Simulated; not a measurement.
`O[SiH](O)/C=C\[SiH2]F` + `C=C(S)S` → `C=C(S)S[SiH2]F` + `C=C[SiH](O)O`  (ligand exchange at the Si–C bond)

Calculated with an electronic-structure code (gas phase, PBE0-D4/def2-TZVP geometries, no zero-point term in ΔE). CBS: MP2 limit from def2 TZ/QZ plus the TZ coupled-cluster correction, frozen cores. DFT in def2-TZVPP. B3LYP here is the variant with VWN-RPA as its local correlation; programs differ in this. One conformer a species, not always the lowest.

(1) Is it downhill or uphill in electronic energy at CCSD(T)/CBS, and by how much? (An estimate is asked.)

(2) What do these levels give: PBE, PBE0, B3LYP, CCSD/def2-TZVPP, HF/def2-QZVPP, HF/CBS(def2)? (An estimate is asked.)

Largest T1 diagnostic among the species: 0.013.

Answers

(1) The program gave: Downhill: ΔE = -0.63 eV.

(2) The calculation gave: PBE -0.60, PBE0 -0.61, B3LYP -0.59, CCSD/def2-TZVPP -0.60, HF/def2-QZVPP -0.66, HF/CBS(def2) -0.66 eV.

Wall-clock times of runs on species here: PBE0-D4/def2-TZVP vibrational analysis (2 runs), 2 to 2.1 min each. They ran on 2 to 4 threads of Arm Neoverse V1 or Arm Neoverse V2. Shared hosts; development build.
